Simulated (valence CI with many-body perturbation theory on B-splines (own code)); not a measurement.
The numbers below are computed, except where a source is named.
Sensitivity of CI+MBPT for Ac LXXXV

Level of theory: configuration interaction combined with many-body perturbation theory (CI+MBPT): three valence electrons over a frozen Dirac-Fock core [He], radial functions for each j: 6 s, 6 p, 5 d, 3 f, 1 g, with the one-electron correlation potential Σ1 (screened to all orders), the two-electron term Σ2, the three-electron term Σ3, Breit, model QED; selected single and double excitations, second order for the rest (own B-spline code, finite nucleus).

No measured spectrum was set against this ion. As an estimate, large intervals hold to a few tenths of a per cent, small ones and those within an open d or f shell to about a per cent.

The reference run has the lowest level (2s^2 2p1/2) J=1/2 and an ionisation energy of 29151.6 eV. Its largest variational space holds 3187 state functions.

Levels are named by their leading jj configuration (3d3/2^4 stands for four electrons in 3d with j = 3/2), which in mixed levels can hold well under half, so a name can repeat and another be missing. Letters in brackets count levels of one name in rising energy.

Changed runs:
A. QED terms on → off
B. lowest core n in screening and Σ2 1 → 1
C. correlating orbitals by l 3 3 3 2 1 → 1 6 2 2 3
D. closed core [He] → [He] 2s1 (bad on purpose)

Excitation energies of the reference run in Ry, and shifts in cm⁻¹:

| Level | Reference | A | B | C |
| --- | --- | --- | --- | --- |
| (2s 2p1/2^2) J=1/2 | 27.98 | +288234 | 0 | -1075 |
| (2s^2 2p3/2) J=3/2 | 255.55 | -15331 | 0 | -371 |
| (2s 2p1/2 2p3/2) J=3/2 [a] | 275.45 | +268448 | 0 | -1155 |
| (2s 2p1/2 2p3/2) J=5/2 | 278.63 | +268414 | 0 | -1527 |
| (2s 2p1/2 2p3/2) J=1/2 | 285.90 | +269217 | 0 | -1586 |
| (2s 2p1/2 2p3/2) J=3/2 [b] | 285.92 | +269135 | 0 | -1582 |
| (2p1/2^2 2p3/2) J=3/2 | 314.56 | +552138 | 0 | -2261 |
| (2s 2p3/2^2) J=5/2 | 532.33 | +248740 | 0 | -1563 |
| (2s 2p3/2^2) J=1/2 | 542.79 | +249357 | 0 | -1524 |
| (2s 2p3/2^2) J=3/2 | 542.83 | +249671 | 0 | -1753 |
| (2p1/2 2p3/2^2) J=3/2 | 565.23 | +538638 | 0 | -2403 |
| (2p1/2 2p3/2^2) J=5/2 | 566.79 | +538591 | 0 | -2510 |
| Ionisation energy (eV) | 29151.6 | +4.5 | 0 | +0.028 |

No effect on these energies: B.

Run D: It gave no result: the perturbation theory needs a core of closed shells. The program said: "the core must hold closed shells only".

Cost: 3 of the runs behind this took 7.5 to 8.5 s of wall time each, on one thread of Arm Neoverse N1. The hosts were shared, so the times are rough.
